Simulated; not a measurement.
Neutral terbium, 65 electrons, occupied as [Xe] 4f9 6s2. Calculated with a radial shooting solver on a logarithmic mesh with Libxc functionals: scalar-relativistic Kohn-Sham, PBE, spin-polarised, spherical densities, finite nucleus; open shells are filled with parallel spins first (spin-orbit coupling, left out, can overturn this in heavy ions); Fermi nuclear charge, rms radius 5.06 fm.

Local quantities along the radius. ELF = 1/(1 + alpha^2) is the electron localisation function; alpha = (tau - tau_W)/tau_unif compares the Pauli kinetic energy density with that of the uniform gas (summed over spins). tau is taken from the large components.

r (bohr),ELF,alpha
0.0007707,0.999,0.02363
0.001061,0.999,0.02395
0.001473,0.999,0.02510
0.002029,0.999,0.02738
0.002794,0.999,0.03144
0.003848,0.999,0.03855
0.005342,0.997,0.05187
0.007356,0.994,0.07741
0.01013,0.983,0.1328
0.01406,0.930,0.2734
0.01937,0.717,0.6282
0.02667,0.385,1.264
0.03673,0.368,1.312
0.05099,0.644,0.7436
0.07021,0.737,0.5978
0.09669,0.477,1.047
0.1342,0.381,1.274
0.1848,0.703,0.6500
0.2546,0.619,0.7847
0.3506,0.231,1.823
0.4866,0.670,0.7018
0.6702,0.642,0.7470
0.9229,0.337,1.404
1.281,0.504,0.9919
1.764,0.550,0.9042
2.43,0.174,2.176
3.346,0.188,2.076
4.645,0.850,0.4208
6.397,0.954,0.2205
8.809,0.694,0.6636
12.23,0.006,13.20

On this mesh the ELF has minima near r = 0.031, 0.11, 0.35, 0.92, 2.9 bohr, which separate the shells, and maxima near 0.070 (0.74), 0.22 (0.74), 0.57 (0.72), 1.5 (0.59), 6.4 (0.95).

The calculation behind this took 0.63 s of wall time on one thread (processor not recorded).
